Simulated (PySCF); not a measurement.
A species of formula C8H7NS has this rotational fingerprint, computed with PySCF, PBE0-D3(BJ)/def2-SVP geometry optimisation, gas phase:

```
Rotational constants : A = 4090, B = 559.6, C = 493.9 MHz
Dipole components    : |μa| = 5.23 D, |μb| = 0.96 D, |μc| = 0.00 D
Inertial defect      : -3.28 u·Å²
κ                    : -0.96
```

**Question.** Which candidate fits, each taken in the one conformer that was computed?
A. `[CH2:1]=[CH:2][c:3]1[cH:4][s:5][c:6]2[cH:7][cH:8][nH:9][c:10]12` with C1–C2–C3–C4 180°
B. `[SH:1][c:2]1[cH:3][cH:4][cH:5][c:6]2[cH:7][cH:8][nH:9][c:10]12` with H–S1–C2–C3 0°
C. `[CH3:1][S:2][c:3]1[cH:4][cH:5][c:6]([C:7]#[N:8])[cH:9][cH:10]1` with C1–S2–C3–C4 0° (4-(methylthio)benzonitrile)

**Answer.** C. It is CSc1ccc(C#N)cc1, a near-prolate asymmetric top, point group Cs. The candidates at the same level (rigid rotor, commonest isotopes):

```
            SMILES  A (MHz)  B (MHz)  C (MHz)  μa (D)  μb (D)  μc (D)  Δ (u·Å²)  point group                        rotor
   CSc1ccc(C#N)cc1     4090    559.6    493.9    5.23    0.96    0.00     -3.28           Cs  near-prolate asymmetric top
 Sc1cccc2cc[nH]c12     1782     1167    704.9    0.44    1.13    0.00      0.00           Cs               asymmetric top
C=Cc1csc2cc[nH]c12     1676     1223    707.2    1.14    1.70    0.00      0.00           Cs               asymmetric top
```

`Sc1cccc2cc[nH]c12` has B 108 % too high; `C=Cc1csc2cc[nH]c12` has B 119 % too high. In the right answer the mirror of this Cs structure is the ab plane, so μc vanishes by symmetry. No structure here is proved a minimum.

Run times: 3 timed runs behind this (PBE0-D3(BJ)/def2-SVP geometry optimisation; inputs of 17 atoms) needed 2 to 4.9 min of wall time each, on one thread (processor not recorded).
